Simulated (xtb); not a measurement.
Job for xtb: GFN2-xTB on a complex of carbon monoxide and H2 (CH2O in all, not formaldehyde), monomers drawn apart.

```
$ xtb mol.xyz --gfn 2 --sp --chrg 0 --uhf 0
4

C      0.16870368     0.34907248    -0.09199768
O     -0.18374212    -0.40427055    -0.84922749
H      0.14107737     0.29762439     3.48407505
H     -0.04500723    -0.09775409     4.08653543
```

Problem. What total energy does the run end on?

Solution. -7.1043 hartree.
